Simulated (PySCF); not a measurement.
# Substituent chemical shifts

Parent skeleton `[CH3:1][CH:2]1[CH:3]=[C:4]([Cl:5])[CH2:6][SiH2:7]1`; one hydrogen on atom 2 is replaced by X. Hydrogens on one atom are averaged.

Computed data (PySCF 2.14.0 with density-fitted response routines): GFN2-xTB structure, shieldings: GIAO PBE0/pcSseg-1. Isolated molecule, one computed conformer, averaged over atoms made equivalent by symmetry, fast rotation or ring inversion, no relativistic terms.

References, each an isolated molecule treated in the same way: 13C, 29Si, 1H vs TMS; 35Cl vs HCl.

Problem. Order these by the shift of C3, most shielded first.
A. X = N=CH2
B. X = CH2SiH3
C. X = OC2H5
D. X = C(S)CH3

Solution. A (142.5 ppm), D (144.4 ppm), C (146.3 ppm), B (148.4 ppm).

Problem. Order these by the shift of H(C3), most shielded first.
A. X = C(S)CH3
B. X = CH2SiH3
C. X = NHSiH3

Solution. B (5.55 ppm), A (5.79 ppm), C (6.01 ppm).

Problem. Order these by the shift of C1, most shielded first.
A. X = CH2SiH3
B. X = OC2H5
C. X = Cl
D. X = N=CH2

Solution. B (26.3 ppm), D (30.3 ppm), C (32.2 ppm), A (34.7 ppm).

Time and hardware: 7 timed runs behind this (PBE0/pcSseg-1 NMR shielding; inputs of 16 to 23 atoms) took 44 to 84 s of wall time each (median 62 s), on one thread of Arm Neoverse V1 or Arm Neoverse V2. The hosts were shared, so the times are rough.
